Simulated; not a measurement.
Species: Fr II. Configuration: [Rn]. Calculated with a radial shooting solver on a logarithmic mesh with Libxc functionals: scalar-relativistic Kohn-Sham, LB94 model potential, spin-polarised, spherical densities, finite nucleus; Fermi nuclear charge, rms radius 5.6951 fm.

Unscreened Slater integrals over Kohn-Sham orbitals (hartree). They are taken over the spin-up orbitals. Empty in this configuration: 7s.

\begin{tabular}{lr}
integral & value \\ \hline
F0(6p,6p) & 0.40659 \\
F2(6p,6p) & 0.21971 \\
F0(6p,6s) & 0.45053 \\
G1(6p,6s) & 0.27452 \\
F0(6p,5d) & 0.50177 \\
F2(6p,5d) & 0.15999 \\
G1(6p,5d) & 0.051296 \\
G3(6p,5d) & 0.046871 \\
F0(6p,5p) & 0.51324 \\
F2(6p,5p) & 0.13147 \\
G0(6p,5p) & 0.022221 \\
G2(6p,5p) & 0.030320 \\
F0(6p,7s) & 0.25428 \\
G1(6p,7s) & 0.032416 \\
F0(6s,6s) & 0.51937 \\
F0(6s,5d) & 0.61418 \\
G2(6s,5d) & 0.11428 \\
F0(6s,5p) & 0.63483 \\
G1(6s,5p) & 0.053697 \\
F0(6s,7s) & 0.26251 \\
G0(6s,7s) & 0.012787 \\
F0(5d,5d) & 0.87596 \\
F2(5d,5d) & 0.46379 \\
F4(5d,5d) & 0.31393 \\
F0(5d,5p) & 0.95383 \\
F2(5d,5p) & 0.49376 \\
G1(5d,5p) & 0.61123 \\
G3(5d,5p) & 0.38370 \\
F0(5d,7s) & 0.27439 \\
G2(5d,7s) & 0.011488 \\
F0(5p,5p) & 1.0625 \\
F2(5p,5p) & 0.57297 \\
F0(5p,7s) & 0.27730 \\
G1(5p,7s) & 0.0067274 \\
F0(7s,7s) & 0.21129 \\
\end{tabular}

The run behind this took 0.4 s of wall time on one thread (processor not recorded).
